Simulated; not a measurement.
A set of 12 reactions (isomerisation), with CCSD(T)/CBS values in kJ/mol:

| reaction | ΔE |
| --- | --- |
| `C1CCC1` → `C=CCC` | -23.1 |
| `O/C=[N]/[GaH2]` → `N=[C](O)[GaH2]` | 49.4 |
| `N[Si]1(O)C[SiH2]1` → `[SiH3]N[SiH]1CO1` | 35.3 |
| `[SiH3]C=S` → `C[Si]S` | -97.5 |
| `O=C([SiH3])S[SiH3]` → `O[Si]1(S)C[SiH2]1` | -126.9 |
| `BN[SiH2]C` → `BN(C)[SiH3]` | 80.0 |
| `C=C(F)[SiH2]Cl` → `F[Si@H]1C[C@@H]1Cl` | -4.0 |
| `[CH2]C(F)F`• → `C[C](F)F`• | -18.8 |
| `C[SiH](O)CF` → `C[SiH](F)CO` | -44.0 |
| `CBC(C)=O` → `BCC(C)=O` | 14.6 |
| `[SiH3]C([SiH3])BCl` → `CB[SiH2][SiH2]Cl` | 42.6 |
| `N/C=C/[SiH3]` → `C=NC[SiH3]` | 49.3 |

Isolated molecules relaxed with PBE0-D4/def2-TZVP; ΔE leaves out vibrations. CCSD(T)/CBS adds triple-zeta CCSD(T) − MP2 to the extrapolated MP2 energy (def2 sets, frozen cores). This one scheme is used for every species. Double bonds are as drawn, so ΔE can hold a change between cis and trans. Functionals use def2-TZVPP. B3LYP here is the variant with VWN-RPA as its local correlation; programs differ in this. Open shells (•) are unrestricted, without spin–orbit coupling. For Ga outer-core shells are correlated without core-valence functions, which leaves a few kJ/mol of doubt a bond. Scalar relativity is left out up to krypton. One conformer a species, not always the lowest.

Problem. Give the mean, mean absolute and largest difference (level minus CCSD(T)/CBS, kJ/mol) for: PBE-D4, PBE0-D4, B3LYP-D4, ωB97M-V, PBE, r2SCAN, PBE0, HF/def2-TZVPP, SCS-MP2/def2-TZVPP, CCSD/def2-TZVPP, CCSD(T)/def2-TZVPP, SCS-MP2/def2-QZVPP, HF/CBS(def2), CCSD/CBS(def2). (Estimate.)

Solution. The calculation gave: 
```csv
level,mean,mean absolute,largest
PBE-D4,0.5,8.4,-18.3
PBE0-D4,-0.4,7.8,-16.4
B3LYP-D4,1.5,7.0,23.1
ωB97M-V,0.2,3.5,-13.9
PBE,0.5,8.5,-20.9
r2SCAN,1.5,5.2,9.3
PBE0,-0.4,7.9,-15.9
HF/def2-TZVPP,3.2,12.6,31.7
SCS-MP2/def2-TZVPP,2.1,6.8,-16.4
CCSD/def2-TZVPP,0.3,2.9,-6.7
CCSD(T)/def2-TZVPP,1.1,3.0,8.3
SCS-MP2/def2-QZVPP,1.4,5.5,-14.4
HF/CBS(def2),2.7,12.6,31.1
CCSD/CBS(def2),-0.8,1.6,-4.2
```

The largest T1 diagnostic in the set is 0.017, for `CBC(C)=O` (customary mark 0.02).

CCSD(T)/CBS is a level of theory with its own doubt, and the functionals carry their triple-zeta basis error, so these figures describe this set and don't rank the functionals.

Wall-clock times of runs on species here (7 to 13 atoms): PBE-D4/def2-TZVPP single point (24 runs), 1.1 to 6.5 s each on 2 to 4 threads; B3LYP-D4/def2-TZVPP single point (24 runs), 2 to 13 s each on 2 to 4 threads; wB97M-V/def2-TZVPP single point (24 runs), 4.6 to 29 s each on 2 to 4 threads; CCSD(T)/def2-QZVPP single point (2 runs), 17 to 25 s each on one NVIDIA H100 GPU, with 2 threads; PBE0-D4/def2-TZVP relaxation (24 runs), 14 s to 2.3 min each on 2 to 4 threads; PBE0-D4/def2-TZVP vibrational analysis (15 runs), 40 s to 3.8 min each on 2 to 4 threads. They ran on various AMD EPYC, Arm Neoverse and Intel Xeon processors (where recorded). Some hosts and some GPUs were shared, and the program was a development build.
